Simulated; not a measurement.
All-electron atom: the americium ion Am14+ in [Xe] 4f14 5d10 6s1 6p(1/2: 2, 3/2: 0) (not the ground configuration). Calculated with a radial shooting solver on a logarithmic mesh with Libxc functionals: Dirac Kohn-Sham, relativistic LDA (MacDonald-Vosko exchange, VWN5 correlation), spin-unpolarised, spherical densities, finite nucleus; Fermi nuclear charge, rms radius 5.9048 fm.

Unscreened Slater integrals over Kohn-Sham orbitals (eV). Large and small components are both included. Empty in this configuration: 6p3/2.

F0(6p1/2,6p1/2): 19.409
F0(6p1/2,6s1/2): 19.893
G1(6p1/2,6s1/2): 13.832
F0(6p1/2,5d5/2): 22.575
G3(6p1/2,5d5/2): 3.2560
F0(6p1/2,5d3/2): 22.713
G1(6p1/2,5d3/2): 3.1823
F0(6p1/2,6p3/2): 18.535
G2(6p1/2,6p3/2): 9.5787
F0(6s1/2,6s1/2): 20.434
F0(6s1/2,5d5/2): 23.476
G2(6s1/2,5d5/2): 4.2938
F0(6s1/2,5d3/2): 23.631
G2(6s1/2,5d3/2): 3.9088
F0(6s1/2,6p3/2): 18.926
G1(6s1/2,6p3/2): 11.628
F0(5d5/2,5d5/2): 30.705
F2(5d5/2,5d5/2): 16.342
F4(5d5/2,5d5/2): 11.218
F0(5d5/2,5d3/2): 31.132
F2(5d5/2,5d3/2): 16.538
G2(5d5/2,5d3/2): 16.480
G4(5d5/2,5d3/2): 11.315
F0(5d5/2,6p3/2): 21.105
F2(5d5/2,6p3/2): 8.0379
G1(5d5/2,6p3/2): 2.2886
G3(5d5/2,6p3/2): 2.3362
F0(5d3/2,5d3/2): 31.584
F2(5d3/2,5d3/2): 16.783
F0(5d3/2,6p3/2): 21.223
F2(5d3/2,6p3/2): 7.8754
G1(5d3/2,6p3/2): 2.1459
G3(5d3/2,6p3/2): 2.2179
F0(6p3/2,6p3/2): 17.823
F2(6p3/2,6p3/2): 9.7911

Cost: the run behind this needed 0.18 s of wall time on one thread (processor not recorded).
